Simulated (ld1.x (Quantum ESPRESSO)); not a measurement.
# revPBE PAW dataset for Ge, scalar-relativistic all-electron reference.

germanium, PAW, made with ld1.x (Quantum ESPRESSO) 7.5 (revPBE, scalar-relativistic). Core [Ne] 3s2, reference 3p6 3d10 4s2 4p2. Waves: 4s (bound): rcut 1.25, rcutus 2.18 bohr; 4s channel at 0.75 Ry: rcut 1.25, rcutus 2.18 bohr; 3p (bound): rcut 1.00, rcutus 1.30 bohr; 4p (bound): rcut 1.00, rcutus 1.30 bohr; 3d (bound): rcut 0.70, rcutus 0.95 bohr; 3d channel at -1.1 Ry: rcut 0.70, rcutus 0.95 bohr. Local part: all-electron potential smoothed inside 1.65 bohr (lloc = -1). Core correction: a·sin(br)/r model core inside 0.90 bohr. Augmentation charge: PSQ, inside the norm-conserving radii.

All-electron outer shells of the reference configuration (revPBE, scalar-relativistic, ld1.x):

```csv
shell,level (eV),outermost node (bohr),outermost maximum (bohr)
2p,-1198.60,–,0.14
3s,-168.56,0.26,0.54
3p,-115.62,0.23,0.54
3d,-29.26,–,0.50
4s,-11.67,0.77,1.75
4p,-3.85,0.82,2.22
```

What the tests gave:

```json
{"Cutoffs needed": "180 Ry and 300 Ry (the cutoffs (Ry, on a coarse ladder) from which the occupation-weighted sum of valence levels, in a spherical-Bessel basis at the reference potential, stays within 10 and 1 mRy of its value at 400 Ry)", "Ghost test": "no extra level below or beside the all-electron valence levels (s, p, d, f tested) (spherical-Bessel basis up to 400 Ry, 20 bohr box)", "Configuration tests": "test run stopped at test 2 of 7 (negative rho), 1 before it not solved; not counted: 3p6 3d10 4s2 4p1 (pseudo-atom not self-consistent, printed error -6.2 eV)", "Lowest eigenvalue of the overlap operator": "0.09 (p channel)", "Density cutoff estimated by the generator": "817 Ry"}
```

Generation and tests took about 2 s on one core of a shared server CPU.
